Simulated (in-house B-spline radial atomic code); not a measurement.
Successive ionisation energies of oganesson; each step leads to the configuration of the next row (after the last: [Kr] 4d3). NIST's values go from ground level to ground level; the uncertainty of those that are theory runs from under 0.1 % in few-electron ions to several per cent in heavy many-electron ones. Computed with an all-electron radial atomic-structure program (B-spline basis): non-relativistic Hartree-Fock, average of the configuration, point nuclei.

For ions that NIST doesn't list, the configuration is carried over from the isoelectronic series.

This level leaves out relativity, spin-orbit splitting included, which matters for heavy ions.

```json
{"ion": "Og60+", "configuration": "[Kr] 4d10 4f12", "ionisation energy (eV)": "3973.1", "highest orbital": "4f", "largest mean radius (bohr)": "0.25724"}
{"ion": "Og61+", "configuration": "[Kr] 4d10 4f11", "ionisation energy (eV)": "4075.6", "highest orbital": "4f", "largest mean radius (bohr)": "0.25635"}
{"ion": "Og62+", "configuration": "[Kr] 4d10 4f10", "ionisation energy (eV)": "4179.2", "highest orbital": "4f", "largest mean radius (bohr)": "0.25545"}
{"ion": "Og63+", "configuration": "[Kr] 4d10 4f9", "ionisation energy (eV)": "4283.7", "highest orbital": "4f", "largest mean radius (bohr)": "0.25456"}
{"ion": "Og64+", "configuration": "[Kr] 4d10 4f8", "ionisation energy (eV)": "4389.1", "highest orbital": "4f", "largest mean radius (bohr)": "0.25367"}
{"ion": "Og65+", "configuration": "[Kr] 4d10 4f7", "ionisation energy (eV)": "4495.5", "highest orbital": "4f", "largest mean radius (bohr)": "0.25279"}
{"ion": "Og66+", "configuration": "[Kr] 4d10 4f6", "ionisation energy (eV)": "?", "highest orbital": "?", "largest mean radius (bohr)": "?"}
{"ion": "Og67+", "configuration": "[Kr] 4d10 4f5", "ionisation energy (eV)": "?", "highest orbital": "?", "largest mean radius (bohr)": "?"}
{"ion": "Og68+", "configuration": "[Kr] 4d10 4f4", "ionisation energy (eV)": "4820.5", "highest orbital": "4f", "largest mean radius (bohr)": "0.25014"}
{"ion": "Og69+", "configuration": "[Kr] 4d10 4f3", "ionisation energy (eV)": "4930.7", "highest orbital": "4f", "largest mean radius (bohr)": "0.24927"}
{"ion": "Og70+", "configuration": "[Kr] 4d10 4f2", "ionisation energy (eV)": "5041.9", "highest orbital": "4f", "largest mean radius (bohr)": "0.24839"}
{"ion": "Og71+", "configuration": "[Kr] 4d10 4f1", "ionisation energy (eV)": "5154.1", "highest orbital": "4f", "largest mean radius (bohr)": "0.24753"}
{"ion": "Og72+", "configuration": "[Kr] 4d10", "ionisation energy (eV)": "5672.4", "highest orbital": "4d", "largest mean radius (bohr)": "0.24666"}
{"ion": "Og73+", "configuration": "[Kr] 4d9", "ionisation energy (eV)": "?", "highest orbital": "?", "largest mean radius (bohr)": "?"}
{"ion": "Og74+", "configuration": "[Kr] 4d8", "ionisation energy (eV)": "5873.6", "highest orbital": "4d", "largest mean radius (bohr)": "0.24526"}
{"ion": "Og75+", "configuration": "[Kr] 4d7", "ionisation energy (eV)": "5975.0", "highest orbital": "4d", "largest mean radius (bohr)": "0.24457"}
{"ion": "Og76+", "configuration": "[Kr] 4d6", "ionisation energy (eV)": "6077.0", "highest orbital": "4d", "largest mean radius (bohr)": "0.24387"}
{"ion": "Og77+", "configuration": "[Kr] 4d5", "ionisation energy (eV)": "6179.6", "highest orbital": "4d", "largest mean radius (bohr)": "0.24319"}
{"ion": "Og78+", "configuration": "[Kr] 4d4", "ionisation energy (eV)": "6282.8", "highest orbital": "4d", "largest mean radius (bohr)": "0.2425"}
```

(1) Fill in the row of Og66+.

(2) Fill in the row of Og67+.

(3) Fill in the row of Og73+.

Results:

(1) ionisation energy (eV): 4602.9; highest orbital: 4f; largest mean radius (bohr): 0.2519.

(2) ionisation energy (eV): 4711.2; highest orbital: 4f; largest mean radius (bohr): 0.25102.

(3) ionisation energy (eV): 5772.7; highest orbital: 4d; largest mean radius (bohr): 0.24596.

Run times: 20 timed runs behind this needed 0.04 to 0.09 s of wall time each (median 0.08 s), on one thread (processor not recorded).
